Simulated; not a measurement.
`N[SiH2]N[SiH](N)Cl` + `BN(C)[SiH3]` → `BN(C)[SiH2]N` + `N[SiH](Cl)N[SiH3]`  (redistribution)

Computed with an electronic-structure code on PBE0-D4/def2-TZVP structures; ΔE is electronic, products minus reactants. CCSD(T)/CBS is the MP2 limit (def2-TZVPP, def2-QZVPP) plus CCSD(T) − MP2 in def2-TZVPP, frozen cores. DFT in def2-TZVPP. Each species was taken in one conformer, which may not be the lowest.

**Question.** Is it downhill or uphill in electronic energy at CCSD(T)/CBS, and by how much? (Estimate.)

**Answer.** The calculation gave: Uphill: ΔE = +8.7 kJ/mol.

**Question.** What do these levels give: PBE-D4, PBE0-D4, ωB97M-V, B2PLYP, PBE, r2SCAN, PBE0, HF/def2-TZVPP, CCSD/def2-TZVPP, MP2/def2-QZVPP, SCS-MP2/def2-QZVPP, HF/CBS(def2)? (Best estimate.)

**Answer.** The calculation gave: PBE-D4 9.4, PBE0-D4 9.2, ωB97M-V 8.1, B2PLYP 8.3, PBE 8.0, r2SCAN 7.8, PBE0 8.0, HF/def2-TZVPP 7.0, CCSD/def2-TZVPP 8.1, MP2/def2-QZVPP 8.5, SCS-MP2/def2-QZVPP 7.9, HF/CBS(def2) 6.9 kJ/mol.

Largest T1 diagnostic among the species: 0.012.

Wall-clock time of a run on species here: PBE0-D4/def2-TZVP vibrational analysis, 3.8 min. It ran on 2 threads (processor not recorded). Development build of the program.
